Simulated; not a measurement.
Reactions of CH$_{6}$FNSn (`N[CH](F)[SnH3]`).

Calculated with an electronic-structure code (gas phase, PBE0-D4/def2-TZVP geometries, no zero-point term in ΔE). CCSD(T)/CBS is the MP2 limit (def2-TZVPP, def2-QZVPP) plus CCSD(T) − MP2 in def2-TZVPP, frozen cores. This one scheme is used for every species. Functionals use def2-TZVPP. Elements past krypton have def2 core potentials. For Sn outer-core shells are correlated without core-valence functions, which leaves a few kJ/mol of doubt a bond. Each species was taken in one conformer, which may not be the lowest.

```csv
reaction,HF/CBS(def2) (kJ/mol),PBE-D4 (kJ/mol)
`N[CH](F)[SnH3]` → `FC[NH][SnH3]`,-46,-25
`N[CH](F)[SnH3]` → `[CH]F` + `[NH2][SnH3]`,283,368
`N[CH](F)[SnH3]` + `O[SiH3]` → `NC(F)O[SiH3]` + `[SnH4]`,-28,-2
`N[CH](F)[SnH3]` + `OBO` → `OB[O][SnH3]` + `NCF`,-93,-60
```

Give the CCSD(T)/CBS values in the same order. (Best estimate.)

The program gave: -35, 339, 2, -73 kJ/mol.

Largest T1 diagnostic: 0.018, for `[CH]F`.

Wall-clock times of runs on species here: PBE0-D4/def2-TZVP vibrational analysis (6 runs), 5.5 s to 1.9 min each. They ran on 2 to 4 threads of AMD EPYC 7R13 or Arm Neoverse V2 (where recorded). Some shared hosts; development build.
